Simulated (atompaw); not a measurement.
## PBE PAW (atompaw) dataset for actinium, scalar-relativistic all-electron reference.

atompaw 4.2.0.5 input, output lines left out:

```
Ac 89
GGA-PBE scalarrelativistic loggrid 2001 logderivrange -5 5 251
7 7 6 4 0 0
7 1 0
6 2 1
0 0 0
c
c
c
c
c
v
v
c
c
c
c
v
v
c
c
c
v
c
3
3.00 2.25 2.15 1.90
n
n
y
0.7
n
y
0.4
y
2.15
n
custom rrkj gramschmidtortho sinc
4 0 vpsmatchnc
2.65
3.00
2.30
3.00
3.00
3.00
2.55
3.00
```

**Question.** Does this generation succeed?

**Answer.** No. atompaw 4.2.0.5 stopped with "atompaw: The overlap operator has at least one negative eigenvalue!": the overlap operator built from these waves and projectors is not positive definite.

Run time: the atompaw run behind this lasted 15 s of wall time on one thread (processor not recorded).
